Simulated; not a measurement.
`CC[SiH2]F` + H₂Se → `CC[SiH2][SeH]` + H–F  (ligand exchange at the Si–F bond)

Calculated with an electronic-structure code (gas phase, PBE0-D4/def2-TZVP geometries, no zero-point term in ΔE). CCSD(T)/CBS adds triple-zeta CCSD(T) − MP2 to the extrapolated MP2 energy (def2 sets, frozen cores). This one scheme is used for every species. Functionals use def2-TZVPP. B3LYP here is the variant with VWN-RPA as its local correlation; programs differ in this. For Se outer-core shells are correlated without core-valence functions, which leaves a few kJ/mol of doubt a bond. Scalar relativity is left out up to krypton. One conformer a species, not always the lowest.

CCSD(T)/CBS gives +0.68 eV.

(1) Another level gave +0.88 eV. Which?
A. B2PLYP/def2-TZVPP
B. B3LYP/def2-TZVPP
C. PBE0/def2-TZVPP
D. B3LYP-D4/def2-TZVPP

Largest T1 diagnostic among the species: 0.010.

Answers

(1) B. B3LYP 0.88, B3LYP-D4 0.77, PBE0 0.67, B2PLYP 0.82 eV.

In def2-TZVPP, CCSD(T) changes the Hartree–Fock value by −0.26 eV (the triples alone add −0.04 eV) and MP2 changes it by −0.33 eV. The D4 term adds −0.11 eV with B3LYP and −0.06 eV with PBE0; it sums over pairs of atoms, weighted by their polarisabilities, and B3LYP, whose exchange is more repulsive, gets the larger term.

CCSD(T)/CBS has its own doubt, a few kJ/mol and more with outer-core shells, so smaller differences from it don't rank the levels.

Wall times of runs on species here (2 to 12 atoms): PBE0-D4/def2-TZVPP single point (4 runs), 0.15 to 3.2 s each on 2 to 4 threads; PBE0-D4/def2-TZVP relaxation (4 runs), 0.76 to 25 s each on 2 to 4 threads, plus one NVIDIA H100 GPU for one of the runs. They ran on AMD EPYC 7R13 or Arm Neoverse V2 (where recorded). Some hosts and some GPUs were shared with other jobs. The program was a development build.
